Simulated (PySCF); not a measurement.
B(OH)(SH)2 (BH3OS2), SMILES SB(S)O. Atoms are numbered in the order given.

```xyz
7

B      0.3984     0.0016     0.0000
O      1.7583     0.0317     0.0000
H      2.1868    -0.8346     0.0000
S     -0.6324    -1.5135     0.0000
H      0.3704    -2.4221     0.0000
S     -0.4254     1.6283     0.0000
H     -1.6916     1.1575     0.0000
```

The structure is a stationary point at TPSSh-D3(BJ)/def2-SVP. The values are those of a single conformer.

All values below come from B3LYP/def2-TZVPD run with PySCF.

Mulliken values depend strongly on the basis, most of all with diffuse functions as here. Atomic charges (e):

```
atom  meta-Löwdin  Mulliken    IAO
----  -----------  --------  -----
B1     (withheld)      0.59   0.14
O2     (withheld)     -0.39  -0.53
H3     (withheld)      0.27   0.37
S4          -0.10     -0.35  -0.09
H5           0.09      0.09   0.08
S6          -0.07     -0.34  -0.07
H7           0.10      0.12   0.09
```

### Question
Some entries are withheld; supply them. (The exact figures need the calculation; the answer reports its results.)

### Answer

- B1, meta-Löwdin: 0.13
- O2, meta-Löwdin: -0.49
- H3, meta-Löwdin: 0.35
